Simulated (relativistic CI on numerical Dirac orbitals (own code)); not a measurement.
Radial Dirac CI calculation of Lr VII: levels, rates and radial parameters.

Command:

```sh
python run_levels.py task.json out
```

Input:

```
atom Lr  Z=103  charge=6  electrons=97
nucleus A=266  rms_radius_fm=5.9465
hamiltonian dirac-coulomb  breit=on  qed=on  c_scale=1
orbitals kli  potential=per-configuration
slater_scale 1
correlation none
mixing on
configurations
  [Rn] 5f11
  [Xe] 4f14 5d10 5f13 6s2 6p4
  [Xe] 4f14 5d10 5f12 6s2 6p5
  [Xe] 4f14 5d10 5f11 6s2 6p5 6d
  [Rn] 5f10 6d
  [Rn] 5f10 7s
  [Xe] 4f14 5d10 5f12 6s2 6p4 6d
  [Xe] 4f14 5d10 5f11 6s2 6p5 6f
  [Rn] 5f10 5g
  [Xe] 4f14 5d10 5f11 6s2 6p5 7s
end
```

Hardware: one thread of Neoverse-V1, on a shared host. Rates were computed among at most 60 levels.

(1) How large is the problem, and how long does it take?

Results:

(1) 10015 determinants at the lowest M give 10015 levels; 94 SCF iterations in all; about 19 s of CPU and 0.43 GiB at the peak.
